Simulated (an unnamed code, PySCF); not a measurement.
C₃H₈Cl₂OSi (SMILES CC(C)[Si](O)(Cl)Cl), singlet, geometry from GFN2-xTB. Base run: CASSCF(2,4)/STO-3G (PySCF).

The PySCF input:
```python
from pyscf import gto, scf, mcscf
import numpy

mol = gto.M(
    atom='''
C    -0.55973951   -1.81269506    1.76668685
C    -0.87057258   -1.27585366    0.36813485
C    -2.29409756   -0.71590407    0.32534417
Si    0.42300208    0.01102246   -0.18785085
O     1.84805286   -0.75828026   -0.12529221
Cl    0.08153478    0.65716294   -2.07996701
Cl    0.45908446    1.62471252    1.03605321
H     0.43594644   -2.24628556    1.79788151
H    -1.28112915   -2.57956829    2.04233446
H    -0.61116569   -1.01456102    2.50365743
H    -0.82390762   -2.12056243   -0.32698603
H    -3.00872451   -1.48535877    0.61134191
H    -2.54797890   -0.36793188   -0.67335199
H    -2.39884436    0.11826869    1.01599547
H     2.68528277   -0.35723896   -0.35308401
''',
    basis='sto-3g',
    verbose=4,
)

mf = scf.RHF(mol)
mf.kernel()
mc = mcscf.CASSCF(mf, 4, 2)
mc.fix_spin_(ss=0.0)
mc.kernel()
occ = numpy.linalg.eigvalsh(mc.fcisolver.make_rdm1(mc.ci, mc.ncas, mc.nelecas))[::-1]
ss = mc.fcisolver.spin_square(mc.ci, mc.ncas, mc.nelecas)[0]
print('natural occupations', occ.round(4), ' <S^2>', round(ss, 4))
```

Programs used: unnamed code, PySCF; a row that names a program was run with it.

The base run was repeated with changes; each row names its change, and settings that it needs were set with it.

```csv
change,ΔE vs base (mEh),natural occupations,<S^2> of the state
base,0.000,1.98 0.02 0.00 0.00,0.00
code = unnamed,0.031,-,-
start = MP2 natural orbitals,0.000,1.98 0.02 0.00 0.00,0.00
"active space = 8 electrons, 7 orbitals",-22.495,1.99 1.99 1.99 1.98 0.03 0.02 0.01,0.00
conv_tol = 1e-5,0.000,1.98 0.02 0.00 0.00,0.00
state_average = 2 states,___,-,-
fix_spin_ = off,0.000,1.98 0.02 0.00 0.00,0.00
"active space = 4 electrons, 4 orbitals",-0.939,1.99 1.99 0.02 0.01,0.00
orbitals = fixed (CASCI),___,___,0.00
"active space = 6 electrons, 5 orbitals",-2.424,2.00 1.99 1.99 0.02 0.01,0.00
"active space = 2 electrons, 2 orbitals",___,___,0.00
```

Problem. Some entries are withheld; supply them.

Solution. 
- state_average = 2 states, ΔE vs base (mEh): 22.115
- orbitals = fixed (CASCI), ΔE vs base (mEh): 13.835
- orbitals = fixed (CASCI), natural occupations: 2.00 0.00 0.00 0.00
- active space = 2 electrons, 2 orbitals, ΔE vs base (mEh): 1.166
- active space = 2 electrons, 2 orbitals, natural occupations: 1.98 0.02

Active orbitals are taken around the Fermi level unless the row says otherwise; CASSCF can end in different local minima, and two programs can end on different orbitals. State-averaged rows give the lowest state.
